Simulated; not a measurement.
All-electron atom: Sb3+ in [Kr] 4d10 5s1 5p1 (not the ground configuration). Calculated with a radial shooting solver on a logarithmic mesh with Libxc functionals: Dirac Kohn-Sham, PBE, spin-unpolarised, spherical densities, finite nucleus; open shells fill j = l - 1/2 first; Fermi nuclear charge, rms radius 4.6802 fm.

Unscreened Slater integrals over Kohn-Sham orbitals (cm^-1). Large and small components are both included. Empty in this configuration: 5p3/2.

F0(5p1/2,5p1/2): 85920
F0(5p1/2,5s1/2): 91253
G1(5p1/2,5s1/2): 61900
F0(5p1/2,4d5/2): 106250
G3(5p1/2,4d5/2): 10174
F0(5p1/2,4d3/2): 106410
G1(5p1/2,4d3/2): 10999
F0(5p1/2,5p3/2): 84597
G2(5p1/2,5p3/2): 45930
F0(5s1/2,5s1/2): 98094
F0(5s1/2,4d5/2): 118950
G2(5s1/2,4d5/2): 16570
F0(5s1/2,4d3/2): 119170
G2(5s1/2,4d3/2): 16050
F0(5s1/2,5p3/2): 89582
G1(5s1/2,5p3/2): 59231
F0(4d5/2,4d5/2): 193940
F2(4d5/2,4d5/2): 97809
F4(4d5/2,4d5/2): 64612
F0(4d5/2,4d3/2): 195100
F2(4d5/2,4d3/2): 98368
G2(4d5/2,4d3/2): 98287
G4(4d5/2,4d3/2): 64940
F0(4d5/2,5p3/2): 103430
F2(4d5/2,5p3/2): 29830
G1(4d5/2,5p3/2): 10054
G3(4d5/2,5p3/2): 9191.8
F0(4d3/2,4d3/2): 196270
F2(4d3/2,4d3/2): 98960
F0(4d3/2,5p3/2): 103580
F2(4d3/2,5p3/2): 29490
G1(4d3/2,5p3/2): 9717.6
G3(4d3/2,5p3/2): 8950.4
F0(5p3/2,5p3/2): 83356
F2(5p3/2,5p3/2): 45427

Cost: the run behind this took 0.18 s of wall time on one thread (processor not recorded).
